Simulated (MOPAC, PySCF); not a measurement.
boron nitride flake of 4 rings (pyrene shape) `B1NB2NBN3BNBN4BNB(N1)N2B34`, neutral singlet in the gas phase. 

Z-matrix (Å, degrees):
```
B
N 1 1.4426
B 2 1.4467 1 120.14
N 3 1.4340 2 118.86 1 179.99
H 4 1.0113 3 119.45 2 -180.00
B 4 1.4239 5 118.14 3 -180.00
N 6 1.4239 4 117.75 5 180.00
H 7 1.0113 6 118.14 4 180.00
B 7 1.4340 8 119.45 6 -180.00
N 3 1.4364 4 122.88 5 0.00
H 10 1.0116 3 119.42 4 0.01
B 10 1.4175 11 117.79 3 -180.00
N 9 1.4364 7 122.88 8 0.00
H 13 1.0116 9 119.42 7 -0.01
B 13 1.4175 14 117.79 9 -180.00
N 15 1.4430 13 119.02 14 180.00
B 16 1.4386 15 120.42 13 -179.99
N 17 1.4239 16 118.68 15 180.00
H 18 1.0113 17 118.47 16 -180.00
B 18 1.4239 19 118.47 17 179.99
N 20 1.4386 18 118.68 19 180.00
H 17 1.2085 18 120.54 19 0.00
H 20 1.2085 18 120.54 19 -0.01
H 15 1.2087 13 120.38 14 0.00
H 12 1.2087 10 120.38 11 0.00
H 6 1.2098 4 121.12 5 0.00
```
Charge 0, spin multiplicity 1.

All levels are single points at this geometry (PBE0-D3(BJ)/def2-SVP); Pople sets use spherical d functions. Orbital energies aren't observables, and empty levels follow the basis.

```json
[
 {"level": "CAM-B3LYP-D3(BJ)/def2-SVP in PySCF", "HOMO (eV)": "-8.46", "LUMO (eV)": "1.17", "gap (eV)": "9.63", "dipole (D)": "1.87", "vertical IE, Delta-SCF (eV)": "9.05"},
 {"level": "PBE-D3(BJ)/def2-SVP in PySCF", "HOMO (eV)": "-5.99", "LUMO (eV)": "-1.00", "gap (eV)": "4.99", "dipole (D)": "2.04", "vertical IE, Delta-SCF (eV)": "–"},
 {"level": "PBE0-D3(BJ)/def2-SVP in PySCF", "HOMO (eV)": "-7.23", "LUMO (eV)": "-0.02", "gap (eV)": "7.21", "dipole (D)": "1.91", "vertical IE, Delta-SCF (eV)": "8.75"},
 {"level": "B3LYP/6-31G* in PySCF", "HOMO (eV)": "-6.72", "LUMO (eV)": "0.09", "gap (eV)": "6.81", "dipole (D)": "1.90", "vertical IE, Delta-SCF (eV)": "8.42"},
 {"level": "PBE/6-31G* in PySCF", "HOMO (eV)": "-5.78", "LUMO (eV)": "-0.78", "gap (eV)": "5.00", "dipole (D)": "2.03", "vertical IE, Delta-SCF (eV)": "–"},
 {"level": "HF/6-31G* in PySCF", "HOMO (eV)": "-10.05", "LUMO (eV)": "4.30", "gap (eV)": "14.35", "dipole (D)": "1.61", "vertical IE, Delta-SCF (eV)": "–"},
 {"level": "AM1 in MOPAC", "HOMO (eV)": "-9.46", "LUMO (eV)": "1.42", "gap (eV)": "10.88", "dipole (D)": "1.01", "vertical IE, Delta-SCF (eV)": "–"},
 {"level": "PM3 in MOPAC", "HOMO (eV)": "-8.55", "LUMO (eV)": "0.09", "gap (eV)": "8.64", "dipole (D)": "2.32", "vertical IE, Delta-SCF (eV)": "–"},
 {"level": "PM6 in MOPAC", "HOMO (eV)": "-9.13", "LUMO (eV)": "0.37", "gap (eV)": "9.50", "dipole (D)": "1.45", "vertical IE, Delta-SCF (eV)": "–"},
 {"level": "PM7 in MOPAC", "HOMO (eV)": "-8.90", "LUMO (eV)": "-1.16", "gap (eV)": "7.74", "dipole (D)": "1.79", "vertical IE, Delta-SCF (eV)": "–"}
]
```
